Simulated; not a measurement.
Results of a calculation; reference values are marked as such.
Polarisability of the berkelium ion Bk+, [Rn] 5f9 7s1, at imaginary frequency. Level of theory: scalar-relativistic Kohn-Sham, LB94 model potential, spin-polarised, spherical densities, finite nucleus; open shells are filled with parallel spins first (spin-orbit coupling, left out, can overturn this in heavy ions); Fermi nuclear charge, rms radius 5.82 fm (estimated from 0.836 A^(1/3) + 0.57 fm) (a radial shooting solver on a logarithmic mesh with Libxc functionals). Response by self-consistent Sternheimer equations with the Hartree and adiabatic LDA kernel, the relativistic mass of each level held fixed and spin-orbit coupling left out.

| w (hartree) | alpha1(iw) (bohr^3) |
|---|---|
| 0.00266 | 41.02 |
| 0.0143 | 40.84 |
| 0.0360 | 39.91 |
| 0.0697 | 37.23 |
| 0.118 | 32.05 |
| 0.186 | 25.12 |
| 0.280 | 18.40 |
| 0.413 | 13.18 |
| 0.605 | 9.496 |
| 0.892 | 6.762 |
| 1.35 | 4.547 |
| 2.12 | 2.738 |
| 3.59 | 1.388 |
| 6.94 | 0.5274 |
| 17.5 | 0.1175 |

Static values: alpha1 = 41.02 bohr^3 (6.079 angstrom^3; uncoupled 71.96). C6 = 358.1, triple-dipole C9 = 9556 atomic units. One-pole (London) frequency 4 C6 / (3 alpha1^2) = 0.284 hartree, against 0.511 for minus the highest occupied eigenvalue.

Time and hardware: the calculation behind this took 2.8 s (wall time) on one thread (processor not recorded).
